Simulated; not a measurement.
Au(NCMe)Cl (C₂H₃AuClN). Charge 0, multiplicity 1. Geometry PBE0-D4/def2-SVP; atoms count from 1.

Cartesian coordinates in Å:
```
Au -2.674 -0.780 -0.178
N -0.776 -0.217 -0.059
C 0.330 0.101 0.017
C 1.716 0.502 0.113
H 2.347 -0.376 0.319
H 1.840 1.231 0.927
H 2.040 0.961 -0.832
Cl -4.825 -1.422 -0.308
```

In the def2 sets Au takes a core potential; there is no spin–orbit coupling.

Estimate the Mulliken populations from the PBE0/def2-TZVP orbitals of the program.


```json
{"atom": "Au1", "charge (e)": "0.27", "d electrons": "9.53"}
{"atom": "N2", "charge (e)": "-0.08", "d electrons": "–"}
{"atom": "C3", "charge (e)": "-0.06", "d electrons": "–"}
{"atom": "C4", "charge (e)": "-0.25", "d electrons": "–"}
{"atom": "H5", "charge (e)": "0.18", "d electrons": "–"}
{"atom": "H6", "charge (e)": "0.18", "d electrons": "–"}
{"atom": "H7", "charge (e)": "0.18", "d electrons": "–"}
{"atom": "Cl8", "charge (e)": "-0.44", "d electrons": "–"}
```
Mulliken values and Mayer orders depend strongly on the basis.

And the Mayer bond orders between bonded heavy atoms (over 0.3)?

Au1–N2 0.63 (1.98 Å); Au1–Cl8 0.95 (2.25 Å); N2–C3 2.67 (1.15 Å); C3–C4 0.99 (1.45 Å).
